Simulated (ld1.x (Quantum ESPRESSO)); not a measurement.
**Pu: TM pseudisation with PBE, fully relativistic reference atom.**

```
Element                 : plutonium
Generator               : ld1.x (Quantum ESPRESSO) 7.5
Type                    : norm-conserving Troullier–Martins (Kleinman–Bylander form)
Functional              : PBE
Relativity              : fully relativistic
Frozen core             : [Xe] 4f14
Valence charge          : 26
Reference configuration : 5d10 5f5 6s2 6p6 6d1 7s2 7p0
Partial waves           : 6s (bound): rc 2.30 bohr; 6p (bound): rc 1.60 bohr; 5d (bound): rc 0.90 bohr; 5f (bound): rc 1.60 bohr
Local potential         : all-electron potential smoothed inside 2.00 bohr (lloc = -2)
Core correction         : Bessel-smoothed model core inside 0.60 bohr
```

Open shells are filled in proportion to 2j + 1 (rel_dist='average').

Occupied shells without a wave of their own: 6d, 7s. They enter only through the test configuration that unscreens the potential, and ld1.x also counts them in the model core charge.

All-electron outer shells of the reference configuration (PBE, scalar-relativistic, ld1.x):

| shell | level (eV) | outermost node (bohr) | outermost maximum (bohr) |
| --- | --- | --- | --- |
| 5s | -341.87 | 0.36 | 0.61 |
| 5p | -227.43 | 0.39 | 0.67 |
| 5d | -110.20 | 0.41 | 0.76 |
| 6s | -52.01 | 0.75 | 1.29 |
| 6p | -24.68 | 0.85 | 1.54 |
| 5f | -5.15 | 0.42 | 0.98 |
| 7s | -4.38 | 1.67 | 3.34 |
| 6d | -2.19 | 1.02 | 2.33 |
| 7p | -1.13 | 2.13 | 4.86 |

What the tests gave:

- Configuration tests: 1 of 7 tests not solved or not reliable; not counted: 5d10 5f6 6s2 6p6 6d0 7s0 7p1 (solver errors, printed error -2.0 eV)

An occupied level of the Bessel-basis test differs from the generator's by 0.31 Ry, so cutoffs and ghosts were not judged. The potential misses its own reference levels by up to 1.4 eV, so it is not fit for use. ld1.x takes every shell without a wave as core, so the model core holds the 6d, 7s electrons as well and exchange and correlation see them twice. This cancels in the reference configuration, but the file is broken for other ones, and its errors say nothing about a proper core correction.

Generation and tests took about 5.5 s on one core of a shared server CPU.
